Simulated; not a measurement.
The gradient vanishes at this geometry of [CH2Cl]+ (point group C2v).

```xyz
4

C      0.0637     0.1103     0.0274
H      1.1468     0.0845     0.1389
H     -0.5001     1.0354     0.1389
Cl    -0.7103    -1.2302    -0.3052
```
Charge +1, spin multiplicity 1.

Q: Is this stationary point a minimum or a saddle point for frozen-core MP2/def2-TZVP, restricted? Give the evidence from the Hessian.

A: Minimum. Vibrational wavenumbers (cm⁻¹): 1073, 1108, 1172, 1501, 3124, 3266.
